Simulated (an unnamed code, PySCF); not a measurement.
Al2(mu-OMe)2(OH)4 (C₂H₁₀Al₂O₆), SMILES C[O][Al]([OH])[OH].C[O][Al]([OH])[OH] (of the two monomers; the molecule is their bridged dimer), neutral, multiplicity 1.

Coordinates come from a B3LYP-D3(BJ)/def2-SVP optimisation. The isomer is the one that the SMILES or the coordinates give; other isomers of the formula were not compared. The values are those of a single conformer.

Vertical ionisation energy (IE) and electron affinity (EA) in eV. Rows of orbital energies are one-electron estimates. Where ΔSCF, EOM or ADC give a negative EA the extra electron is unbound and the value depends on the basis.

```csv
level,IE,EA
"−ε(HOMO), −ε(LUMO), r2SCAN/def2-SVP (PySCF)",6.76,-0.04
"−ε(HOMO), −ε(LUMO), PBE/def2-SVP (PySCF)",6.32,0.48
"ΔSCF, PBE0/def2-SVPD (unnamed code), final states of multiplicity 2 and 2",?,?
"ΔSCF, PBE/def2-SVPD (unnamed code), final states of multiplicity 2 and 2",9.26,-0.29
```

Complete the blanks. (Estimate from the structure and the level; the computed values follow.)


- ΔSCF, PBE0/def2-SVPD (unnamed code), final states of multiplicity 2 and 2, IE: 10.19
- ΔSCF, PBE0/def2-SVPD (unnamed code), final states of multiplicity 2 and 2, EA: -0.54

What vertical singlet–triplet gap does ΔSCF give with PBE0/def2-SVPD (unnamed code) and with PBE/def2-SVPD (unnamed code)? (An estimate is asked for; the answer gives what the named calculation found.)

6.95 and 5.77 eV (triplet above singlet where positive).
